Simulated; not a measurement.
Reactions of `COB(C)O`.

Computed with an electronic-structure code on PBE0-D4/def2-TZVP structures; ΔE is electronic, products minus reactants. CCSD(T)/CBS adds triple-zeta CCSD(T) − MP2 to the extrapolated MP2 energy (def2 sets, frozen cores). This one scheme is used for every species. Functionals use def2-TZVPP. No spin–orbit coupling; open shells (•) take unrestricted orbitals. Elements past krypton have def2 core potentials. For Sb outer-core shells are correlated without core-valence functions, which leaves a few kJ/mol of doubt a bond. One conformer a species, not always the lowest.

```tsv
reaction	ωB97M-V (kJ/mol)
`COB(C)O` + CH₃OH → `COB(C)OC` + H₂O	-2
`COB(C)O` → `CO[B]O`• + `[CH3]`•	474
`COB(C)O` → `OBCCO`	175
`COB(C)O` + `OCF` → `CB(O)OCF` + CH₃OH	8
`COB(C)O` → `[CH2]` (triplet) + `COBO`	485
`COB(C)O` → `CBO` + `C=O`	243
`COB(C)O` + `[SiH3][SbH2]` → `CBOC` + `[OH][SbH][SiH3]`	147
`COB(C)O` + `C=C(O)Cl` → `C=C(Cl)OC` + `CB(O)O`	1
```

Give the CCSD(T)/CBS values in the same order. (Estimate.)

The program gave: -6, 466, 173, 8, 481, 241, 140, -1 kJ/mol.

Largest T1 diagnostic: 0.015, for `C=O`.

Wall-clock times of runs on species here: PBE0-D4/def2-TZVP vibrational analysis (15 runs), 0.8 s to 3.7 min each. They ran on 2 to 4 threads of various AMD EPYC, Arm Neoverse and Intel Xeon processors (where recorded). Some shared hosts; development build.
